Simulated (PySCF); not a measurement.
## Two-component Hartree-Fock for Th⁸⁶⁺ (thorium, charge +86)

Start: [He] 2s2. Calculated with PySCF 2.14 in an uncontracted even-tempered set (16 s from 86 bohr⁻², ratio 2.4; 13 p from 110 bohr⁻², ratio 2.4; 5 d from 350 bohr⁻², ratio 2.6; 4 f from 520 bohr⁻², ratio 2.6): generalised Hartree-Fock with the X2C-1e Hamiltonian and a Gaussian nucleus; one run each with spin-orbit coupling (SO) switched off, then screened by Boettger's factors.

```json
{"spinor shell": "1s1/2", "electrons": "2", "ε, spin-free (eV)": "-122252.2", "ε, screened SO (eV)": "-122252.2", "weight of nominal j (screened SO)": "1.000", "rms radius, screened SO (bohr)": "0.0157"}
{"spinor shell": "2s1/2", "electrons": "2", "ε, spin-free (eV)": "-30733.3", "ε, screened SO (eV)": "-30733.3", "weight of nominal j (screened SO)": "1.000", "rms radius, screened SO (bohr)": "0.0615"}
```

```
   quantity     spin-free   screened SO
E (hartree)  -11424.63848  -11424.63848
        M_J             0             0
       ⟨J²⟩         0.000         0.000
       ⟨L²⟩         0.000         0.000
       ⟨S²⟩         0.000         0.000
```

Breit and QED terms are absent; they matter most for the inner s and p1/2 levels.

Densities and radii are taken from the X2C orbitals without a picture-change correction, which distorts them close to the nucleus.

Without spin-orbit coupling the j labels of p, d and f shells carry no meaning; the spin-free column gives the mean over the occupied spinors of each nl shell.
